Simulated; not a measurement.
At2+, configuration [Hg] 6p1 7p2 (not the ground configuration).

Calculated with a radial shooting solver on a logarithmic mesh with Libxc functionals: scalar-relativistic Kohn-Sham, PBEsol, spin-unpolarised, spherical densities, finite nucleus; Fermi nuclear charge, rms radius 5.5391 fm.

Energy parts (eV):
part                       energy
total                  -621826.14
kinetic                 709828.55
electron-nucleus      -1555422.76
Hartree                 234764.64
exchange-correlation    -10996.57

Orbitals (lengths in bohr, moments of r in powers of bohr; r(90%) holds 90 % of the orbital's charge):
orbital  occ.  eigenvalue (eV)      <r^2>  r(90%)       <r^4>      <r>
1s          2        -95854.99  0.0003254  0.0281   2.957e-07  0.01529
2s          2        -17404.13   0.004913   0.100  0.00004201  0.06433
2p          6        -14815.39   0.004237  0.0961  0.00003571  0.05883
3s          2        -4268.832    0.03153   0.244    0.001497   0.1660
3p          6        -3533.997    0.03295   0.252    0.001699   0.1685
3d         10        -2816.627    0.02732   0.237    0.001305   0.1528
4s          2        -1027.616     0.1490   0.520     0.03189   0.3634
4p          6        -786.8161     0.1714   0.562     0.04314   0.3885
4d         10        -518.1614     0.1904   0.604     0.05659   0.4065
4f         14        -224.1789     0.2070   0.657     0.08078   0.4177
5s          2        -215.7565     0.6952    1.12      0.6875   0.7883
5p          6        -146.1415     0.8985    1.28       1.178   0.8939
5d         10         -68.6479      1.410    1.64       3.135    1.111
6s          2         -45.6497      3.693    2.58       19.50    1.820
6p          1         -30.0896      5.472    3.17       43.90    2.210
7p          2         -11.2050      25.66    6.70       893.9    4.818

The highest occupied level is 7p at -11.205 eV. The electron density at the nucleus is 3.802e+06 e/bohr^3 (large components only). The density falls to 0.001 e/bohr^3 at r = 5.79 bohr.

Cost: the run behind this took 0.17 s (wall time) on one thread (processor not recorded).
